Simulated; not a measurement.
`B[CH]([SiH3])[GeH3]` + `CC1N[SiH2]1` → `CC1[SiH2]N1[SiH3]` + `B[CH2][GeH3]`  (ligand exchange at the Si–C bond)

Gas-phase electronic energies from the program, PBE0-D4/def2-TZVP geometries. CCSD(T)/CBS is the MP2 limit (def2-TZVPP, def2-QZVPP) plus CCSD(T) − MP2 in def2-TZVPP, frozen cores. Functionals use def2-TZVPP. For Ge outer-core shells are correlated without core-valence functions, which leaves a few kJ/mol of doubt a bond. Scalar relativity is left out up to krypton.

```tsv
level	ΔE (kcal/mol)
PBE-D4	-11.7
r2SCAN-D4	-13.2
PBE0-D4	-12.5
ωB97X-V	-13.6
ωB97M-V	-13.3
B2PLYP	-15.0
PBE0	-12.6
CCSD/def2-TZVPP	-14.1
```

**Question.** What does CCSD(T)/CBS give? (An estimate is asked.)

**Answer.** The calculation gave: -13.1 kcal/mol. The listed levels differ from it by 1.4, -0.1, 0.6, -0.5, -0.2, -1.9, 0.5, -1.0 kcal/mol.

Largest T1 diagnostic among the species: 0.012.

In def2-TZVPP, CCSD(T) changes the Hartree–Fock value by +5.3 kcal/mol (the triples alone add +0.8 kcal/mol) and MP2 changes it by +4.8 kcal/mol. From PBE to PBE0 (25 % exact exchange), in def2-TZVPP and without D4, ΔE moves by −0.8 kcal/mol.

CCSD(T)/CBS has its own doubt, a few kJ/mol and more with outer-core shells, so smaller differences from it don't rank the levels.

Wall-clock times of runs on species here (10 to 14 atoms): PBE-D4/def2-TZVPP single point (4 runs), 2.6 to 3.9 s each; CCSD(T)/def2-TZVPP single point (4 runs), 81 s to 11 min each. They ran on 2 to 4 threads of Arm Neoverse V1 or Arm Neoverse V2. The hosts were shared, so the times are rough. The program was a development build.
